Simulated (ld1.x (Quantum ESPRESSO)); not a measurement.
# How hard is this einsteinium (Es) ultrasoft potential?

- Element: Es
- Generator: ld1.x (Quantum ESPRESSO) 7.5
- Type: ultrasoft
- Functional: PW91
- Relativity: scalar-relativistic
- Frozen core: [Xe] 4f14 5d10
- Valence charge: 21
- Reference configuration: 5f11 6s2 6p6 6d0 7s2 7p0
- Partial waves: 6s (bound): rcut 1.70, rcutus 2.35 bohr; 7s (bound): rcut 1.70, rcutus 2.35 bohr; 6p (bound): rcut 2.25, rcutus 3.15 bohr; 7p (bound, empty): rcut 2.25, rcutus 3.15 bohr; 6d (bound, empty): rcut 2.75, rcutus 3.10 bohr; 6d channel at 0.45 Ry: rcut 2.75, rcutus 3.10 bohr; 5f (bound): rcut 0.80, rcutus 1.00 bohr; 5f channel at 3.9 Ry: rcut 0.80, rcutus 1.00 bohr
- Local potential: all-electron potential smoothed inside 3.05 bohr (lloc = -2)
- Core correction: none
- Augmentation charge: PSQ, radius 0.90 bohr

The pseudo-atom Hamiltonian at the reference potential is diagonalised in spherical Bessel functions j_l(qr) that vanish at 20 bohr, with q² up to the cutoff. All-electron valence levels (Ry): 6s -4.2796, 7s -0.2979, 6p -1.8067, 7p -0.0654, 6d -0.0495, 5f -0.3361.

**Question.** How do the lowest levels (Ry) of each channel move with the cutoff, and are there ghosts?

**Answer.**

```json
{"cutoff (Ry)": "8", "s #1": "-4.2717", "s #2": "-0.2525", "s #3": "0.0083", "p #1": "-1.8062", "p #2": "-0.0471", "d #1": "-0.0473", "d #2": "0.0660", "f #1": "0.1033", "Σ f·Δε (mRy)": "4944.9"}
{"cutoff (Ry)": "25", "s #1": "-4.2796", "s #2": "-0.2980", "s #3": "0.0001", "p #1": "-1.8067", "p #2": "-0.0653", "d #1": "-0.0497", "d #2": "0.0653", "f #1": "0.1032", "Σ f·Δε (mRy)": "4834.6"}
{"cutoff (Ry)": "50", "s #1": "-4.2796", "s #2": "-0.2982", "s #3": "0.0001", "p #1": "-1.8067", "p #2": "-0.0654", "d #1": "-0.0497", "d #2": "0.0653", "f #1": "0.1032", "Σ f·Δε (mRy)": "4833.3"}
{"cutoff (Ry)": "100", "s #1": "-4.2796", "s #2": "-0.2982", "s #3": "0.0001", "p #1": "-1.8067", "p #2": "-0.0654", "d #1": "-0.0497", "d #2": "0.0653", "f #1": "-0.2789", "Σ f·Δε (mRy)": "630.9"}
{"cutoff (Ry)": "180", "s #1": "-4.2796", "s #2": "-0.2982", "s #3": "0.0001", "p #1": "-1.8067", "p #2": "-0.0654", "d #1": "-0.0497", "d #2": "0.0653", "f #1": "-0.3348", "Σ f·Δε (mRy)": "15.6"}
{"cutoff (Ry)": "400", "s #1": "-4.2796", "s #2": "-0.2982", "s #3": "0.0001", "p #1": "-1.8067", "p #2": "-0.0654", "d #1": "-0.0497", "d #2": "0.0653", "f #1": "-0.3362", "Σ f·Δε (mRy)": "0.0"}
```

Result: no extra level below or beside the all-electron valence levels (s, p, d, f tested); 10 mRy is reached at 200 Ry and 1 mRy at 300 Ry.

Test run stopped at test 2 of 7 (negative rho).

Cost: the run behind this needed 2 s of wall time on one thread (processor not recorded).
